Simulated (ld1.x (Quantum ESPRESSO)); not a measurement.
## Scattering properties, TM potential for praseodymium (Pr)

Pr (Z = 59), norm-conserving Troullier–Martins (Kleinman–Bylander form), made with ld1.x (Quantum ESPRESSO) 7.5 (PBE, fully relativistic). Core [Kr] 4d10 4f2, reference 5s2 5p6 5d1 6s2 6p0. Waves: 5p (bound): rc 1.70 bohr; 5d (bound): rc 3.75 bohr; 5s (bound): rc 1.85 bohr. Local part: the s channel. Core correction: a·sin(br)/r model core inside 1.60 bohr.

Open shells are filled in proportion to 2j + 1 (rel_dist='average').

Occupied shells without a wave of their own: 6s. They enter only through the test configuration that unscreens the potential, and ld1.x also counts them in the model core charge.

The phase is arctan(r·u′/u) with u = r·R(r), unwrapped; energies in Ry, scanned from -5 to 5 Ry. A pole is an energy at which the radial function vanishes at the test radius. The pseudo phase is shifted by a multiple of π to meet the all-electron one at the reference energy, and phase errors are pseudo minus all-electron; the curves can meet again beyond the range given. Levels narrower than the energy grid can be missing from the lists of poles. n/a: not evaluated, since a narrow level or a reset projector energy made the automatic matching unsafe.

| channel | radius (bohr) | reference energy (Ry) | poles, all-electron | poles, pseudo | unbroken range about the reference energy with phases within 0.05 rad | phase error 1 Ry above the reference energy (rad) |
| --- | --- | --- | --- | --- | --- | --- |
| s | 4.07 | -3.10 | 0.58, 4.39 | 0.49, 3.77 | n/a | n/a |
| p1/2 | 4.07 | -1.91 | -1.90, 1.18 | -1.90, 1.20 | below 2.5 | +0.000 |
| p3/2 | 4.07 | -1.69 | -1.68, 1.32 | -1.68, 1.29 | below 2.5 | -0.001 |
| d3/2 | 4.07 | -0.23 | -0.03, 2.58 | -0.03, 2.64 | below 1.0 | +0.014 |
| d5/2 | 4.07 | -0.21 | 0.00, 2.63 | 0.00, 2.67 | below 1.0 | +0.011 |

A Bessel basis up to 400 Ry misses an occupied level by 0.03 Ry, so cutoffs and ghosts were not judged. ld1.x takes every shell without a wave as core, so the model core holds the 6s electrons as well and exchange and correlation see them twice. This cancels in the reference configuration, but the file is broken for other ones, and its errors say nothing about a proper core correction.

Phases in the p3/2 channel:

```json
{"E (Ry)": "-5.00", "all-electron": "1.456", "pseudo": "1.456"}
{"E (Ry)": "-4.74", "all-electron": "1.453", "pseudo": "1.453"}
{"E (Ry)": "-4.48", "all-electron": "1.449", "pseudo": "1.449"}
{"E (Ry)": "-4.22", "all-electron": "1.445", "pseudo": "1.445"}
{"E (Ry)": "-3.96", "all-electron": "1.440", "pseudo": "1.440"}
{"E (Ry)": "-3.70", "all-electron": "1.435", "pseudo": "1.435"}
{"E (Ry)": "-3.44", "all-electron": "1.429", "pseudo": "1.429"}
{"E (Ry)": "-3.18", "all-electron": "1.422", "pseudo": "1.422"}
{"E (Ry)": "-2.92", "all-electron": "1.414", "pseudo": "1.414"}
{"E (Ry)": "-2.66", "all-electron": "1.405", "pseudo": "1.405"}
{"E (Ry)": "-2.40", "all-electron": "1.392", "pseudo": "1.392"}
{"E (Ry)": "-2.14", "all-electron": "1.375", "pseudo": "1.375"}
{"E (Ry)": "-1.88", "all-electron": "1.334", "pseudo": "1.334"}
{"E (Ry)": "-1.62", "all-electron": "-1.699", "pseudo": "-1.699"}
{"E (Ry)": "-1.36", "all-electron": "-1.782", "pseudo": "-1.782"}
{"E (Ry)": "-1.10", "all-electron": "-1.822", "pseudo": "-1.822"}
{"E (Ry)": "-0.84", "all-electron": "-1.872", "pseudo": "-1.873"}
{"E (Ry)": "-0.58", "all-electron": "-1.952", "pseudo": "-1.952"}
{"E (Ry)": "-0.32", "all-electron": "-2.108", "pseudo": "-2.111"}
{"E (Ry)": "-0.06", "all-electron": "-2.539", "pseudo": "-2.553"}
{"E (Ry)": "0.20", "all-electron": "-3.681", "pseudo": "-3.710"}
{"E (Ry)": "0.46", "all-electron": "-4.324", "pseudo": "-4.336"}
{"E (Ry)": "0.72", "all-electron": "-4.534", "pseudo": "-4.541"}
{"E (Ry)": "0.98", "all-electron": "-4.634", "pseudo": "-4.640"}
{"E (Ry)": "1.24", "all-electron": "-4.697", "pseudo": "-4.703"}
{"E (Ry)": "1.50", "all-electron": "-4.745", "pseudo": "-4.751"}
{"E (Ry)": "1.76", "all-electron": "-4.788", "pseudo": "-4.796"}
{"E (Ry)": "2.02", "all-electron": "-4.834", "pseudo": "-4.846"}
{"E (Ry)": "2.28", "all-electron": "-4.893", "pseudo": "-4.915"}
{"E (Ry)": "2.54", "all-electron": "-4.987", "pseudo": "-5.034"}
{"E (Ry)": "2.80", "all-electron": "-5.189", "pseudo": "-5.342"}
{"E (Ry)": "3.06", "all-electron": "-5.889", "pseudo": "-6.491"}
{"E (Ry)": "3.32", "all-electron": "-7.137", "pseudo": "-7.369"}
{"E (Ry)": "3.58", "all-electron": "-7.519", "pseudo": "-7.600"}
{"E (Ry)": "3.84", "all-electron": "-7.654", "pseudo": "-7.696"}
{"E (Ry)": "4.10", "all-electron": "-7.722", "pseudo": "-7.751"}
{"E (Ry)": "4.36", "all-electron": "-7.765", "pseudo": "-7.787"}
{"E (Ry)": "4.62", "all-electron": "-7.795", "pseudo": "-7.814"}
{"E (Ry)": "4.88", "all-electron": "-7.819", "pseudo": "-7.837"}
```

The calculation behind this took 3.1 s of wall time on one thread (processor not recorded).
